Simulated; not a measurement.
Results of a calculation; reference values are marked as such.
Species: Ge4+. Configuration: [Ar] 3d10. Code: a radial shooting solver on a logarithmic mesh with Libxc functionals. Model: Dirac Kohn-Sham, PBE, spin-unpolarised, spherical densities, finite nucleus; Fermi nuclear charge, rms radius 4.0742 fm.

Unscreened Slater integrals over Kohn-Sham orbitals (cm^-1). Large and small components are both included.

F0(3d5/2,3d5/2): 281620
F2(3d5/2,3d5/2): 132020
F4(3d5/2,3d5/2): 82470
F0(3d5/2,3d3/2): 282500
F2(3d5/2,3d3/2): 132410
G2(3d5/2,3d3/2): 132220
G4(3d5/2,3d3/2): 82595
F0(3d5/2,3p3/2): 291980
F2(3d5/2,3p3/2): 138870
G1(3d5/2,3p3/2): 170070
G3(3d5/2,3p3/2): 104140
F0(3d5/2,3p1/2): 294310
G3(3d5/2,3p1/2): 105050
F0(3d3/2,3d3/2): 283400
F2(3d3/2,3d3/2): 132810
F0(3d3/2,3p3/2): 292910
F2(3d3/2,3p3/2): 139240
G1(3d3/2,3p3/2): 170320
G3(3d3/2,3p3/2): 104310
F0(3d3/2,3p1/2): 295260
G1(3d3/2,3p1/2): 172350
F0(3p3/2,3p3/2): 305540
F2(3p3/2,3p3/2): 152740
F0(3p3/2,3p1/2): 308020
G2(3p3/2,3p1/2): 153730
F0(3p1/2,3p1/2): 310570

The calculation behind this took 0.11 s of wall time on one thread (processor not recorded).
